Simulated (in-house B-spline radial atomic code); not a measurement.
Inner levels of oganesson as electrons are removed. A shift is the extra binding of the orbital against the neutral atom ([Rn] 5f14 6d10 7s2 7p6). The density at the nucleus is averaged over the nuclear charge. Computed with a B-spline radial code for spherical atoms: Dirac-Hartree-Fock, average of the configuration, finite nuclei.

For ions that NIST doesn't list, the configuration is carried over from the isoelectronic series.

| ion | configuration | shift of 3s1/2 (eV) | shift of 2s1/2 (eV) | shift of 4p1/2 (eV) | radius of 3s1/2 (bohr) | radius of 2s1/2 (bohr) | radius of 4p1/2 (bohr) | Σ<r²> (bohr²) | change of density at nucleus (bohr⁻³) |
| --- | --- | --- | --- | --- | --- | --- | --- | --- | --- |
| Og70+ | [Kr] 4d10 4f2 | 4051.28 | 4143.32 | 3704.26 | 0.096168 | 0.03611 | 0.1937 | 1.3306 | -185401 |
| Og71+ | [Kr] 4d10 4f1 | 4185.58 | 4279.1 | 3817.09 | 0.096134 | 0.03611 | 0.19316 | 1.2735 | -178816 |
| Og72+ | [Kr] 4d10 | 4321.19 | 4416.33 | 3930.77 | 0.096099 | 0.036111 | 0.19261 | 1.2177 | -172099 |
| Og73+ | [Kr] 4d9 | 4451.55 | 4560.97 | 4036.73 | 0.096047 | 0.036108 | 0.19212 | 1.1534 | -162789 |
| Og74+ | [Kr] 4d8 | 4582.85 | 4706.81 | 4143.31 | 0.095995 | 0.036105 | 0.19162 | 1.0901 | -153354 |
| Og75+ | [Kr] 4d7 | 4715.07 | 4853.84 | 4250.49 | 0.095941 | 0.036101 | 0.19113 | 1.0278 | -143795 |
| Og76+ | [Kr] 4d6 | 4848.23 | 5002.08 | 4358.3 | 0.095887 | 0.036098 | 0.19064 | 0.96644 | -134108 |
| Og77+ | [Kr] 4d5 | 4982.32 | 5151.52 | 4466.71 | 0.095832 | 0.036094 | 0.19015 | 0.90601 | -124295 |
| Og78+ | [Kr] 4d4 | 5117.33 | 5302.16 | 4575.74 | 0.095776 | 0.036091 | 0.18965 | 0.84651 | -114354 |
| Og79+ | [Kr] 4d3 | 5253.27 | 5454.01 | 4685.39 | 0.095719 | 0.036087 | 0.18916 | 0.78792 | -104288 |

Cost: 11 timed runs behind this needed 0.65 to 3.4 s of wall time each (median 0.72 s), on one thread (processor not recorded).
